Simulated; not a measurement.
Two isomers of C4H7Br: A = `C/C=C(\C)Br`, B = `CC(C)=CBr`.

Calculated with an electronic-structure code (gas phase, PBE0-D4/def2-TZVP geometries, no zero-point term in ΔE). CBS: MP2 limit from def2 TZ/QZ plus the TZ coupled-cluster correction, frozen cores. Functionals use def2-TZVPP. B3LYP here is the variant with VWN-RPA as its local correlation; programs differ in this. For Br outer-core shells are correlated without core-valence functions, which leaves a few kJ/mol of doubt a bond. Scalar relativity is left out up to krypton.

Task: Which is lower in electronic energy at CCSD(T)/CBS, and by how much? (Estimate.)

Result: the program gave: B, by 0.7 kcal/mol.

Task: Give E(B) − E(A) in kcal/mol with B3LYP, B3LYP-D4, B2PLYP, PBE0-D4, CCSD/def2-TZVPP, CCSD(T)/def2-TZVPP, ωB97M-V. (Best estimate.)

Result: the program gave: B3LYP -0.4, B3LYP-D4 -0.5, B2PLYP -0.5, PBE0-D4 -0.6, CCSD/def2-TZVPP -0.7, CCSD(T)/def2-TZVPP -0.7, ωB97M-V -0.6. None reverses the order clearly.

Largest T1 diagnostic: 0.009.

Wall-clock times of runs on species here (12 atoms): PBE0-D4/def2-TZVPP single point (2 runs), 4.1 to 7.5 s each; PBE0-D4/def2-TZVP vibrational analysis, 7.5 min. They ran on 4 threads of Arm Neoverse V1 or Intel Xeon at 2.5 GHz. The hosts were shared, and the program was a development build.
